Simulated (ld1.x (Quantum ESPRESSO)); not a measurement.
# molybdenum (Mo): TM pseudisation with PBEsol, scalar-relativistic reference atom.

* Element: molybdenum
* Generator: ld1.x (Quantum ESPRESSO) 7.5
* Type: norm-conserving Troullier–Martins (Kleinman–Bylander form)
* Functional: PBEsol
* Relativity: scalar-relativistic
* Frozen core: [Kr]
* Valence charge: 6
* Reference configuration: 4d5 5s0 5p1
* Partial waves: 5s (bound, empty): rc 2.20 bohr; 4d (bound): rc 1.75 bohr; 5p (bound): rc 3.85 bohr
* Local potential: the p channel
* Core correction: Bessel-smoothed model core inside 1.60 bohr

All-electron outer shells of the reference configuration (PBEsol, scalar-relativistic, ld1.x):

```tsv
shell	level (eV)	outermost node (bohr)	outermost maximum (bohr)
4s	-65.67	0.51	0.99
4p	-39.84	0.52	1.08
4d	-5.04	0.53	1.38
5s	-5.02	1.34	2.89
5p	-1.75	1.54	3.95
```

Estimate the cutoffs (Ry, on a coarse ladder) from which the occupation-weighted sum of valence levels, in a spherical-Bessel basis at the reference potential, stays within 10 and 1 mRy of its value at 400 Ry.

40 Ry and 50 Ry.

What does a ghost test show?

No extra level below or beside the all-electron valence levels (s, d, p, f tested).

Which valence shell sets the plane-wave cutoff?

4d: its level needs 45 Ry to come within 1 mRy, against 6 Ry for 5p.

Tests: 4d5 5s1 5p0; 4d5 5s0 5p0; 4d4 5s0 5p0; 4d4 5s1 5p1; 4d3 5s0 5p0; 4d5.5 5s0.5 5p0; 4d4 5s2 5p0. Which has the largest error in its energy relative to the reference configuration, and how large is it?

4d3 5s0 5p0, with -820 meV (all-electron minus pseudo) on +45.89 eV.

The run behind this needed 1.5 s (wall time) on one thread (processor not recorded).
